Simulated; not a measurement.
Task: The mean radii <r> (bohr) of the occupied orbitals of an atom or ion are listed with their occupations. Calculated with a radial shooting solver on a logarithmic mesh with Libxc functionals: scalar-relativistic Kohn-Sham, exchange-only LDA, spin-polarised, spherical densities, point nucleus.

orbital  occ.      <r>
1s          2  0.01193
2s          2  0.04866

Name the element and its charge. Open shells, if any, are filled with parallel spins first.

Result: Z = 100, fermium, charge +96: Fm96+ in [He] 2s2. The 1s radius gives Z: for a bare nucleus <r> = (2 gamma + 1)/(2Z) with gamma = sqrt(1 - (Z/c)^2), 0.01184 bohr for Z = 100, and screening makes it slightly larger (0.01193 here). The occupations add up to 4, and the charge is Z minus that.

The run behind this needed 0.06 s on one thread (processor not recorded).
